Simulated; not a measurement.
Sg13+, 93 electrons, occupied as [Rn] 5f7 (the NIST ground configuration). Calculated with a radial shooting solver on a logarithmic mesh with Libxc functionals: scalar-relativistic Kohn-Sham, SCAN, spin-polarised, spherical densities, finite nucleus; open shells are filled with parallel spins first (spin-orbit coupling, left out, can overturn this in heavy ions); meta-GGA in the generalised Kohn-Sham scheme; Fermi nuclear charge, rms radius 5.97 fm (estimated from 0.836 A^(1/3) + 0.57 fm).

Normalised radial functions P(r) = r R(r), r in bohr:

r            6s up
0.0006267   0.1029
0.0008358   0.1203
0.001106    0.1384
0.001463    0.1568
0.001952    0.1746
0.002582    0.1881
0.003444    0.1943
0.004557    0.1877
0.006029    0.1623
0.008042    0.1097
0.01064     0.0293
0.01408    -0.0765
0.01878    -0.1917
0.02484    -0.2699
0.03287    -0.2584
0.04384    -0.1066
0.05801     0.1508
0.07737     0.3696
0.1024      0.3094
0.1355     -0.0898
0.1807     -0.5019
0.239      -0.3562
0.3163      0.3369
0.4218      0.7497
0.5582      0.1522
0.7385     -0.8680
0.985      -1.2570
1.303      -0.8227
1.738      -0.2723
2.3        -0.0439
3.043      -0.0028

6s up: eigenvalue -314.64 eV, 5 radial nodes at r = 0.0116, 0.0496, 0.129, 0.279, 0.582 bohr, <r> = 0.983 bohr, 90 % of the charge inside 1.37 bohr.

Empty levels of this run are not shown, since the potential may be unsettled where no density lies.

Time and hardware: the run behind this took 0.44 s of wall time on one thread (processor not recorded).
